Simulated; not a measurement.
Two members of one family (Series [Ni(II)(en)2X2]), computed with an electronic-structure code in the gas phase. HOMO and LUMO are taken over both spins. Names give formal oxidation states. The structures are stationary points that may keep the symmetry of their start. Remarks come from the PBE and PBE0 runs and from stability tests at other levels; not every state was tested.

First: cis-[Ni(H2O)2(en)2]2+ (triplet, charge 2, PBE-D4/def2-SVP geometry).

```xyz
31

Ni   -0.223    0.042    0.337
O    -1.876    1.298    1.054
H    -1.991    1.626    1.968
H    -2.690    1.576    0.590
O    -0.368   -0.877    2.326
H    -1.193   -1.004    2.836
H     0.343   -1.143    2.942
N    -0.166    1.172   -1.446
C     0.401    2.504   -1.096
C     1.570    2.308   -0.141
N     1.101    1.532    1.039
H     0.422    0.734   -2.172
H    -1.081    1.297   -1.903
H     0.719    3.074   -1.994
H    -0.401    3.090   -0.601
H     2.380    1.732   -0.634
H     2.004    3.288    0.145
H     0.578    2.162    1.666
H     1.911    1.222    1.596
N    -1.557   -1.446   -0.349
C    -0.757   -2.462   -1.083
C     0.554   -2.685   -0.344
N     1.249   -1.376   -0.189
H    -1.990   -1.894    0.474
H    -2.352   -1.141   -0.930
H    -1.302   -3.422   -1.203
H    -0.564   -2.077   -2.107
H     0.354   -3.081    0.673
H     1.180   -3.433   -0.872
H     1.728   -1.140   -1.073
H     2.015   -1.473    0.494
```

| level | HOMO (eV) | LUMO (eV) | gap (eV) |
| --- | --- | --- | --- |
| PBE-D4/def2-SVP | -12.13 | -10.43 | 1.71 |
| PBE-D4/def2-TZVP | -12.36 | -10.78 | 1.58 |
| BLYP-D4/def2-TZVP | -12.22 | -10.69 | 1.54 |
| r2SCAN-D4/def2-TZVP | -12.99 | -10.02 | 2.96 |
| PBE0-D4/def2-SVP | -14.45 | -8.20 | 6.25 |

Metal–donor distances: 2 × O 2.20 Å, 4 × N 2.11 Å. Remarks: restricted SCF unstable in HF (singlet).

Second: trans-[Ni(NH3)2(en)2]2+ (triplet, charge 2, PBE-D4/def2-SVP geometry).

Cartesian coordinates in Å:
```
Ni -0.001 -0.001 0.000
N 1.817 -1.210 0.117
H 2.244 -1.251 1.057
H 2.591 -0.887 -0.485
H 1.697 -2.201 -0.145
N -1.812 1.216 -0.110
H -2.417 1.173 0.726
H -2.447 0.978 -0.888
H -1.642 2.227 -0.238
N 0.628 0.826 -1.888
C 1.141 2.199 -1.637
C 1.944 2.215 -0.343
N 1.112 1.679 0.766
H 1.377 0.262 -2.319
H -0.102 0.861 -2.615
H 1.759 2.581 -2.477
H 0.272 2.886 -1.556
H 2.845 1.572 -0.444
H 2.318 3.240 -0.138
H 0.485 2.426 1.105
H 1.715 1.476 1.577
N -0.664 -0.810 1.886
C -1.737 -1.798 1.599
C -1.352 -2.618 0.375
N -1.080 -1.704 -0.766
H 0.102 -1.291 2.382
H -1.007 -0.120 2.572
H -1.943 -2.466 2.461
H -2.679 -1.244 1.402
H -0.430 -3.201 0.585
H -2.143 -3.362 0.144
H -1.980 -1.423 -1.184
H -0.609 -2.225 -1.521
```

Estimate how these quantities change from the first to the second (second minus first).


| level | Δ HOMO (eV) | Δ LUMO (eV) | Δ gap (eV) |
| --- | --- | --- | --- |
| PBE-D4/def2-SVP | 0.35 | 0.67 | 0.32 |
| PBE-D4/def2-TZVP | 0.35 | 0.66 | 0.31 |
| BLYP-D4/def2-TZVP | 0.34 | 0.65 | 0.31 |
| r2SCAN-D4/def2-TZVP | 0.33 | 0.62 | 0.29 |
| PBE0-D4/def2-SVP | 0.32 | 0.61 | 0.29 |

Metal–donor distances: 6 × N 2.16 to 2.19 Å. Remarks: restricted SCF unstable in HF (singlet).

Run times: 18 timed runs behind this (inputs of 31 to 33 atoms) took 4.8 to 53 s of wall time each (median 12 s), on 2 to 8 threads of AMD EPYC 7R13 or Arm Neoverse V1, plus one NVIDIA H100 GPU for 10 of the runs. Among them: PBE-D4/def2-SVP single point (2 runs), 4.8 to 8.5 s each on 2 to 8 threads, plus one NVIDIA H100 GPU for one of the runs; BLYP-D4/def2-TZVP single point (2 runs), 6 to 17 s each on 2 to 8 threads, plus one NVIDIA H100 GPU for one of the runs; r2SCAN-D4/def2-TZVP single point (4 runs), 7.5 to 31 s each on 2 to 8 threads, plus one NVIDIA H100 GPU for 3 of the runs; PBE0-D4/def2-TZVP single point (2 runs), 8.5 to 53 s each on 2 to 8 threads, plus one NVIDIA H100 GPU for one of the runs. This isn't a like-for-like benchmark. The hosts and some GPUs were shared, so the times are rough. The program was a development build.
